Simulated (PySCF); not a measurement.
AlAsH6, neutral, multiplicity 1. Atoms are numbered in the order given.

```xyz
8

Al     0.0000     0.0000     1.8486
H      0.0000     1.5869     2.0234
H     -1.3743    -0.7935     2.0234
H      1.3743    -0.7935     2.0234
As     0.0000     0.0000    -0.7736
H      1.1324     0.6538    -1.5241
H     -1.1324     0.6538    -1.5241
H      0.0000    -1.3076    -1.5241
```
Charge 0, spin multiplicity 1.

The structure is a stationary point at PBE0-D3(BJ)/def2-TZVP.

These are ωB97X/def2-TZVPD (PySCF) values and carry that method's errors.

Mulliken values depend strongly on the basis, most of all with diffuse functions as here. ESP charges are fitted to the potential on shells at 1.4 to 2.0 van der Waals radii. Atomic charges (e):

```tsv
atom	Mulliken	meta-Löwdin	ESP fit	IAO
Al1	0.28	0.19	0.64	___
H2	-0.18	-0.17	-0.28	___
H3	-0.18	-0.17	-0.28	___
H4	-0.18	-0.17	-0.28	___
As5	-0.31	0.28	0.04	___
H6	0.18	0.01	0.06	___
H7	0.18	0.01	0.06	___
H8	0.18	0.01	0.05	___
```

Question: Some entries are withheld; supply them. (An estimate is asked for; the answer gives what the named calculation found.)

Answer: 
- Al1, IAO: 0.37
- H2, IAO: -0.23
- H3, IAO: -0.23
- H4, IAO: -0.23
- As5, IAO: 0.35
- H6, IAO: -0.01
- H7, IAO: -0.01
- H8, IAO: -0.01
